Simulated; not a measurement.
All-electron atom: Th III in [Rn] 5f1 6d1 (the NIST ground configuration).

Calculated with a radial shooting solver on a logarithmic mesh with Libxc functionals: scalar-relativistic Kohn-Sham, PBE, spin-unpolarised, spherical densities, finite nucleus; Fermi nuclear charge, rms radius 5.7848 fm.

Energy parts (hartree):
total: -26432.7963
kinetic: 30775.9840
electron-nucleus: -66600.6910
Hartree: 9845.0774
exchange-correlation: -453.1667

Orbitals (lengths in bohr, moments of r in powers of bohr):
orbital  occ.  eigenvalue (hartree)      <r>
1s          2             -4039.445  0.01410
2s          2             -749.4046  0.05924
2p          6             -627.6576  0.05487
3s          2             -188.0627   0.1528
3p          6             -154.0473   0.1565
3d         10             -123.4234   0.1422
4s          2             -47.51013   0.3318
4p          6             -36.38173   0.3565
4d         10             -24.80510   0.3707
4f         14             -12.40986   0.3702
5s          2             -10.70096   0.6979
5p          6              -7.31311   0.7857
5d         10              -3.65928   0.9321
5f          1              -0.50353    1.653
6s          2              -2.05328    1.551
6p          6              -1.24832    1.897
6d          1              -0.50503    2.869

The highest occupied level is 5f at -13.702 eV. For comparison, the ionisation energy in NIST's Atomic Spectra Database is 18.32 eV (semi-empirical). In exact Kohn-Sham theory the highest level is minus the ionisation energy, but local and semilocal functionals leave it too shallow, through self-interaction and a potential that decays too fast; potentials with the right tail come closer. The electron density at the nucleus is 5.728e+06 e/bohr^3 (large components only). Summed over all electrons, <r^2> = 62.94 bohr^2, which gives a Langevin (diamagnetic) susceptibility term of -49.9 x 10^-6 cm^3/mol. The density falls to 0.001 e/bohr^3 at r = 4.14 bohr.

Beside tabulated values, note that spin-unpolarised runs miss the spin-polarisation part of the exchange energy of open shells, and scalar-relativistic runs lack spin-orbit coupling.

Timing: the calculation behind this took 0.14 s on one thread (processor not recorded).
